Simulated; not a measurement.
A set of 12 reactions (substitution), with CCSD(T)/CBS values in kJ/mol:

| reaction | ΔE |
| --- | --- |
| `C[Si]SC` + `[NH2][InH2]` → `C[NH][InH2]` + `CS[SiH]` | 80.8 |
| `O[SiH2][CH2][SnH3]` + H₂Te → `O[SiH2]C[TeH]` + `[SnH4]` | 19.7 |
| `CC(S)=[Se]` + `CB(N)S` → `CSB(C)N` + `SC=[Se]` | 27.4 |
| `C/N=C(\N)O` + `O[SiH](F)[TeH]` → `C[Te][SiH](O)F` + `N=C(N)O` | -23.3 |
| `CN([SiH3])CF` + `[SiH3][AsH2]` → `C[AsH][SiH3]` + `FCN[SiH3]` | -38.1 |
| `C=C[O][GaH2]` + `BN[SiH3]` → `BN([SiH3])C=C` + `[OH][GaH2]` | -17.4 |
| `CCC(=N)N` + HBr → `N=C(N)Br` + `CC` | 34.6 |
| `CC(Cl)CCl` + `[OH][Ge]([F])([F])[F]` → `C[O][Ge]([F])([F])[F]` + `ClCCCl` | 70.2 |
| `CCB(O)CC` + `OBS` → `CCOBS` + `CCBO` | 73.4 |
| `CCCNC` + `CC(N)S` → `CSC(C)N` + `CCNC` | -10.8 |
| `C[O][Ga]([SH])[O]C` + `[SH][In]([Cl])[Cl]` → `C[S][In]([Cl])[Cl]` + `C[O][Ga]([OH])[SH]` | -47.6 |
| `C[SiH](F)CO` + `B[AsH2]` → `B[AsH]CO` + `C[SiH2]F` | 21.6 |

Computed with an electronic-structure code on PBE0-D4/def2-TZVP structures; ΔE is electronic, products minus reactants. CCSD(T)/CBS is the MP2 limit (def2-TZVPP, def2-QZVPP) plus CCSD(T) − MP2 in def2-TZVPP, frozen cores. This one scheme is used for every species. Functionals use def2-TZVPP. B3LYP here is the variant with VWN-RPA as its local correlation; programs differ in this. Elements past krypton have def2 core potentials. For As, Br, Ga, Ge, In, Se, Sn, Te outer-core shells are correlated without core-valence functions, which leaves a few kJ/mol of doubt a bond. Scalar relativity is left out up to krypton. One conformer a species, not always the lowest.

**Question.** Give the mean, mean absolute and largest difference (level minus CCSD(T)/CBS, kJ/mol) for: r2SCAN-D4, PBE0-D4, B3LYP-D4, ωB97X-V, ωB97M-V, B2PLYP, PBE, PBE0, SCS-MP2/def2-TZVPP, CCSD/def2-TZVPP, CCSD(T)/def2-TZVPP, MP2/def2-QZVPP, MP2/CBS(def2), CCSD/CBS(def2). (Best estimate.)

**Answer.** The calculation gave: 
| level | mean | mean absolute | largest |
| --- | --- | --- | --- |
| r2SCAN-D4 | -0.2 | 4.0 | -11.6 |
| PBE0-D4 | 0.1 | 3.3 | -7.4 |
| B3LYP-D4 | -1.3 | 5.5 | -10.2 |
| ωB97X-V | 1.0 | 4.2 | 9.5 |
| ωB97M-V | 1.4 | 2.8 | 7.0 |
| B2PLYP | -1.3 | 4.4 | -9.7 |
| PBE | -2.4 | 6.1 | -17.9 |
| PBE0 | -0.3 | 4.3 | -9.7 |
| SCS-MP2/def2-TZVPP | -1.2 | 2.7 | -6.0 |
| CCSD/def2-TZVPP | 1.3 | 3.3 | 8.1 |
| CCSD(T)/def2-TZVPP | 0.6 | 2.2 | 6.2 |
| MP2/def2-QZVPP | -0.9 | 3.8 | 6.9 |
| MP2/CBS(def2) | -1.1 | 4.7 | 7.8 |
| CCSD/CBS(def2) | 0.7 | 1.3 | 2.3 |

The largest T1 diagnostic in the set is 0.017, for `SC=[Se]` (customary mark 0.02).

CCSD(T)/CBS is a level of theory with its own doubt, and the functionals carry their triple-zeta basis error, so these figures describe this set and don't rank the functionals.

Wall-clock times of runs on species here (2 to 17 atoms): PBE0-D4/def2-TZVPP single point (48 runs), 0.25 to 24 s each on 2 to 8 threads, plus one NVIDIA H100 GPU for 2 of the runs; B97M-V/def2-TZVPP single point (34 runs), 0.9 to 41 s each on 2 to 8 threads, plus one NVIDIA H100 GPU for one of the runs; MP2/def2-QZVPP single point (40 runs), 4.2 s to 1.8 min each on 2 to 8 threads, plus one NVIDIA H100 GPU for 4 of the runs; CCSD(T)/def2-TZVPP single point (48 runs), 0.75 s to 7.8 min each on 2 to 8 threads, plus one NVIDIA H100 GPU for 7 of the runs. They ran on various AMD EPYC, Arm Neoverse and Intel Xeon processors (where recorded). Some hosts and some GPUs were shared, and the program was a development build.
